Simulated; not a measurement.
Results of a calculation; reference values are marked as such.
Rn II, configuration [Hg] 6p(up 2.5, down 2.5) (fractional occupations, a model configuration).

Code: a radial shooting solver on a logarithmic mesh with Libxc functionals. Model: scalar-relativistic Kohn-Sham, PBEsol, spin-polarised, spherical densities, finite nucleus; Fermi nuclear charge, rms radius 5.6915 fm.

Energy parts (eV):
part                       energy
total                  -640580.75
kinetic                 733938.22
electron-nucleus      -1606044.11
Hartree                 242766.77
exchange-correlation    -11241.63

Orbitals (lengths in bohr, moments of r in powers of bohr; <r^-3> diverges for s and p1/2):
orbital,occ.,eigenvalue (eV),<r^2>,<r^-3>
1s,2,-98528.56,0.0003155,-
2s,2,-17951.89,0.004755,-
2p,6,-15232.96,0.004120,35830
3s,2,-4409.864,0.03050,-
3p,6,-3640.649,0.03197,8464
3d,10,-2901.416,0.02652,994.9
4s,2,-1058.035,0.1436,-
4p,6,-806.0396,0.1655,2141
4d,10,-528.6246,0.1833,225.5
4f,14,-226.1886,0.1963,47.99
5s,2,-210.8468,0.6611,-
5p,6,-137.1618,0.8519,447.1
5d,10,-55.6324,1.324,34.60
6s,2,-30.8245,3.781,-
6p,5,-15.9880,6.213,53.43

The highest occupied level is 6p at -15.988 eV. Summed over all electrons, <r^2> = 64.71 bohr^2, which gives a Langevin (diamagnetic) susceptibility term of -51.3 x 10^-6 cm^3/mol. The electron density at the nucleus is 4.088e+06 e/bohr^3 (large components only). The density falls to 0.001 e/bohr^3 at r = 4.26 bohr.

Cost: the calculation behind this needed 0.3 s of wall time on one thread (processor not recorded).
